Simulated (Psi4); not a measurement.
N$_{2}$ (SMILES N#N), singlet, geometry from GFN2-xTB.

Input for Psi4:
```
memory 2 GB

molecule {
0 1
  N    -0.00000000   -0.00000000   -0.54911021
  N     0.00000000    0.00000000    0.54911021
}

set basis 6-31g**

energy('wb97x-v')
print_variables()
```

Q: What is the computed total energy (WB97X-V/6-31G**)?

A: -109.493095 Ha

Q: Give the nuclear repulsion energy at this geometry.

A: 23.6106 Eh

Q: Predict the number of basis functions from WB97X-V/6-31G**.

A: 30
